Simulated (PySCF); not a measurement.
Delta-SCF ions had no search for a lower state. Excitations are Tamm–Dancoff values on a coarser integration grid. The basis has no diffuse functions, so Rydberg states are missing or too high.

## CH2Br2, SMILES `BrCBr` (charge 0, multiplicity 1)

All values below come from ωB97X-D3(BJ)/def2-TZVP in PySCF 2.14.0.

The HOMO comes out as -10.53 eV and the dipole moment is 1.54 D. The HOMO–LUMO gap comes out as 11.82 eV, the LUMO is 1.28 eV and the S1 excitation (TDA) is 6.14 eV. The S1 oscillator strength is 0.027 and the T1 excitation (TDA) comes out as 5.38 eV. The S1–T1 gap (TDA) is 0.76 eV and the vertical ionisation energy (Delta-SCF) comes out as 10.70 eV. The total energy is -141158.56 eV and the cost is about 80 core-seconds (a rough figure).

```xyz
5

Br     1.6175     0.8428     0.0365
C     -0.0042    -0.1809     0.0016
Br    -1.5751     0.9185    -0.0514
H      0.0058    -0.7967    -0.8901
H     -0.0431    -0.7804     0.9034
```
Charge 0, spin multiplicity 1.
